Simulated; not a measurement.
Values are calculated unless marked as measured or tabulated.
Q: All-electron atom: neutral curium in [Rn] 5f7 6d0.75 7s2 7p0.25 (fractional occupations, a model configuration). Code: a radial shooting solver on a logarithmic mesh with Libxc functionals. Model: Dirac Kohn-Sham, PW91, spin-unpolarised, spherical densities, finite nucleus; open shells fill j = l - 1/2 first; Fermi nuclear charge, rms radius 5.8153 fm. Some entries of the table are withheld. Estimate them.

orbital,occ.,eigenvalue (hartree),<r^2> (bohr^2)
1s1/2,2,(1),0.0002319
2s1/2,2,-895.7269,0.003390
2p1/2,2,-866.1622,0.002309
2p3/2,4,-691.9675,0.003469
3s1/2,2,-229.2856,0.02196
3p1/2,2,(2),0.01961
3p3/2,4,(3),0.02568
3d3/2,4,-153.0862,0.01916
3d5/2,6,-145.0556,0.02076
4s1/2,2,-59.94594,0.1009
4p1/2,2,-53.61890,0.09998
4p3/2,4,-42.81089,0.1265
4d3/2,4,-32.72365,0.1245
4d5/2,6,-30.76509,0.1327
4f5/2,6,-17.48324,0.1232
4f7/2,8,-16.95446,0.1271
5s1/2,2,-13.64685,0.4219
5p1/2,2,-11.10053,0.4533
5p3/2,4,-8.40918,0.5738
5d3/2,4,-4.66238,0.7086
5d5/2,6,-4.26054,0.7591
6s1/2,2,-2.04903,2.036
6p1/2,2,-1.29568,2.544
6p3/2,4,-0.86126,3.496
5f5/2,6,-0.27607,1.840
5f7/2,1,-0.22526,1.986
7s1/2,2,-0.17485,(4)
6d3/2,0.75,-0.09785,10.99
6d5/2,0,-0.07641,13.18
7p1/2,0.25,-0.06632,30.77
7p3/2,0,-0.04183,45.67

A: 
(1) 1s1/2 eigenvalue (hartree): -4717.515
(2) 3p1/2 eigenvalue (hartree): -215.5438
(3) 3p3/2 eigenvalue (hartree): -174.9614
(4) 7s1/2 <r^2> (bohr^2): 16.40

Cost: the calculation behind this needed 0.23 s of wall time on one thread (processor not recorded).
